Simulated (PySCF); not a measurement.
Compound: Cu(SMe2)(SMe), C₃H₉CuS₂ (singlet state).
Bonds: Cu1–S2, Cu1–S11, S2–C3, S2–C4, S11–C12. Hydrogens: H5, H6, H7 on C3; H8, H9, H10 on C4; H13, H14, H15 on C12.

The closed-shell ground state was solved at several levels (PySCF, density fitting, gas phase, non-relativistic). Isolated species at its PBE0-D3(BJ)/def2-SVP geometry, gas phase.

```
                         level  basis functions  total energy (Eh)  HOMO (eV)  LUMO (eV)  gap (eV)  dipole (D)
PBE0/pcSseg-1 (pcSseg-2 on Cu)              217         -2556.0077      -5.04      -0.22      4.82        7.27
 PBE/pcSseg-1 (pcSseg-2 on Cu)              217         -2555.9399      -3.98      -1.11      2.87        6.58
             wB97X-D/def2-SVPD              220         -2556.1463      -6.95       1.11      8.06        7.55
```

Question: What might B3LYP/pcSseg-1 (pcSseg-2 on Cu) (217 basis functions) give for the same quantities?

Answer: Total energy -2556.7804 Eh, HOMO -4.82 eV, LUMO -0.44 eV, gap 4.38 eV, dipole 7.10 D.

Question: Over all these levels, which gives the widest orbital gap and which the narrowest?

Answer: wB97X-D/def2-SVPD (range-separated hybrid) has the widest, 8.06 eV, and PBE/pcSseg-1 (pcSseg-2 on Cu) (GGA) the narrowest, 2.87 eV. Functional and basis both differ between the two, so the spread mixes both effects.

Question: In the pcSseg-1 (pcSseg-2 on Cu) basis, how does the gap go with the fixed share of exact exchange?

Answer: PBE (0 %) 2.87 eV; B3LYP (20 %) 4.38 eV; PBE0 (25 %) 4.82 eV. Each rise in the share widens the gap here.

Question: How far do the dipole and the HOMO energy spread over the levels?

Answer: The dipole runs from 6.58 to 7.55 D (mean 7.12 D) and the HOMO from -6.95 to -3.98 eV.

The pairwise dispersion term of wB97X-D wasn't added to the energies; at a given geometry it leaves orbitals and properties as they are.

Wall times with 15 atoms in the input: B3LYP/pcSseg-1 Cu:pcSseg-2 NMR shielding, 34 s; PBE0/pcSseg-1 Cu:pcSseg-2 NMR shielding, 50 s; PBE/pcSseg-1 Cu:pcSseg-2 NMR shielding, 54 s; TDDFT wB97X-D/def2-SVPD, 79 s. They ran on one thread of Arm Neoverse V1. The times give a sense of scale, and aren't a controlled comparison. The hosts were shared, so the times are rough.
